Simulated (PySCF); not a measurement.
# A ladder of Hamiltonians for Ac⁸⁵⁺ (actinium, charge +85)

Occupied: 1s1/2, 2s1/2. Hartree-Fock calculated with PySCF 2.14 in an even-tempered Gaussian basis (18 s from 27 bohr⁻², ratio 2.3; 16 p from 33 bohr⁻², ratio 2.3), Gaussian nucleus throughout. NR is non-relativistic, sf-X2C the spin-free one-electron X2C Hamiltonian, X2C adds the bare one-electron spin-orbit term, X2C-SNSO screens it by Boettger's factors, DC is four-component Dirac-Coulomb, and the Gaunt and Breit terms are added at first order (total energies over the DC spinors, levels after relaxing the spinors in that mean field). QED terms are absent. Levels marked empty are virtual spinors of this ion.

```tsv
Hamiltonian	E (hartree)	E − E(DC) (hartree)	CPU seconds
NR	-9761.1740	1376.2028	0.64
sf-X2C	-11129.9259	7.4508	0.39
X2C	-11129.9259	7.4508	0.39
X2C-SNSO	-11129.9259	7.4508	0.39
DC	-11137.3767	0.0000	8.1
DC+Gaunt	-11123.7718	13.6049	14
DC+Breit	-11124.0871	13.2897	110
```

```json
{"level (eV)": "1s1/2", "NR": "-105301.4", "sf-X2C": "-119111.9", "X2C": "-119111.9", "X2C-SNSO": "-119111.9", "DC": "-119288.3", "DC+Gaunt": "-118963.3", "DC+Breit": "-118967.4"}
{"level (eV)": "2s1/2", "NR": "-25626.0", "sf-X2C": "-29908.5", "X2C": "-29908.5", "X2C-SNSO": "-29908.5", "DC": "-29932.5", "DC+Gaunt": "-29891.2", "DC+Breit": "-29895.5"}
{"level (eV)": "2p1/2 (empty)", "NR": "-25117.6", "sf-X2C": "-26619.0", "X2C": "-29273.0", "X2C-SNSO": "-29195.7", "DC": "-29227.0", "DC+Gaunt": "-29152.7", "DC+Breit": "-29161.7"}
{"level (eV)": "2p3/2 (empty)", "NR": "-25117.6", "sf-X2C": "-26619.0", "X2C": "-25678.7", "X2C-SNSO": "-25698.0", "DC": "-25702.9", "DC+Gaunt": "-25666.3", "DC+Breit": "-25675.4"}
{"level (eV)": "3s1/2 (empty)", "NR": "-11126.3", "sf-X2C": "-12566.2", "X2C": "-12566.2", "X2C-SNSO": "-12566.2", "DC": "-12572.7", "DC+Gaunt": "-12561.4", "DC+Breit": "-12563.1"}
```

```json
{"interval (eV)": "2p3/2 − 2p1/2", "X2C": "3594", "X2C-SNSO": "3498", "DC": "3524", "DC+Gaunt": "3486", "DC+Breit": "3486"}
```

Weight of the small component: 1s1/2 0.118, 2s1/2 0.0296, 2p1/2 0.0293, 2p3/2 0.0257, 3s1/2 0.0124.

Koopmans' value for the highest occupied level at DC+Breit: 29895.5 eV, against an ionisation energy of 29850 ± 220 eV (theoretical estimate listed by NIST; NIST Atomic Spectra Database, ionization energies); the former lacks relaxation, correlation, QED and recoil.

The whole ladder took 140 s of wall time on 1 thread of Neoverse-N1 (shared host), launched as `OMP_NUM_THREADS=1 python relrun2.py TASK.json OUT` (a driver that calls PySCF for each Hamiltonian).
